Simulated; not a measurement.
Ge(iPr)H3 (C3H10Ge), relaxed as a singlet with RKS PBE-D4/def2-SVP, starting from the GFN2-xTB geometry. Force threshold 0.02 eV/Å.

Another isomer (singlet) lies 0.72 eV lower at PBE0-D4/def2-TZVP; other spin states weren't run for this one.

Start:

| atom | x (Å) | y (Å) | z (Å) |
| --- | --- | --- | --- |
| C1 | 0.0250 | -0.1137 | -0.4765 |
| C2 | -1.4410 | -0.4667 | -0.2607 |
| C3 | 0.9350 | -1.2161 | 0.0528 |
| Ge4 | 0.4642 | 1.6253 | 0.3862 |
| H5 | 0.2012 | -0.0077 | -1.5523 |
| H6 | -2.0894 | 0.3131 | -0.6591 |
| H7 | -1.6533 | -0.5753 | 0.8021 |
| H8 | -1.6895 | -1.4052 | -0.7553 |
| H9 | 0.7219 | -2.1638 | -0.4410 |
| H10 | 1.9817 | -0.9677 | -0.1184 |
| H11 | 0.7860 | -1.3488 | 1.1235 |
| H12 | -0.4230 | 2.7316 | -0.0955 |
| H13 | 1.8785 | 2.0422 | 0.1209 |
| H14 | 0.3028 | 1.5527 | 1.8733 |

(1) Estimate the energy that the relaxation releases and the steps that it takes.

(2) Does the start keep its bonding?

(3) Predict the relaxed structure.

## Answers

(1) 15.4 kJ/mol, in 4 steps; 4.4 s on 4 threads of Arm Neoverse V1 on a shared host. No frequencies were taken in this run, so the end may be a saddle point.

(2) By distances, no bond broke or formed. The bond that changes most is Ge4–H14, from 1.50 to 1.56 Å (atoms count from 1).

(3) 
```xyz
14

C     0.025   -0.110   -0.462
C    -1.456   -0.455   -0.260
C     0.954   -1.215    0.055
Ge    0.467    1.635    0.384
H     0.214    0.041   -1.548
H    -2.129    0.326   -0.670
H    -1.701   -0.576    0.817
H    -1.713   -1.414   -0.762
H     0.737   -2.185   -0.445
H     2.024   -0.982   -0.123
H     0.824   -1.376    1.147
H    -0.469    2.757   -0.147
H     1.941    2.031    0.090
H     0.282    1.523    1.924
```
Bond lengths: 2 × C–C 1.53 Å; 1 × C–Ge 1.99 Å; 7 × C–H 1.11 Å; 3 × Ge–H 1.55 to 1.56 Å.
